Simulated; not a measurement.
The gradient vanishes at this geometry of H6OSi3.

```xyz
10

Si     0.9000    -0.4832     0.4636
Si    -1.3089    -0.8143    -0.1896
Si    -0.8820     1.3777    -1.1331
O      1.0542     0.7853    -0.7462
H      2.0679    -1.3998     0.2358
H      1.0984     0.1738     1.7956
H     -1.4508    -2.0034    -1.0913
H     -2.1963    -1.0096     1.0018
H     -1.0044     1.8860     0.3213
H      1.7218     1.4877    -0.6577
```
Charge 0, spin multiplicity 1.

Q: Is this stationary point a minimum or a saddle point for PBE/def2-TZVP, restricted? Give the evidence from the Hessian.

A: Minimum. Vibrational wavenumbers (cm⁻¹): 106, 223, 288, 344, 377, 381, 418, 432, 534, 577, 654, 676 (the lowest ones). Another start of this set ends 0.84 eV lower at this level ([SiH3][Si@H]1O[SiH2]1; C1).
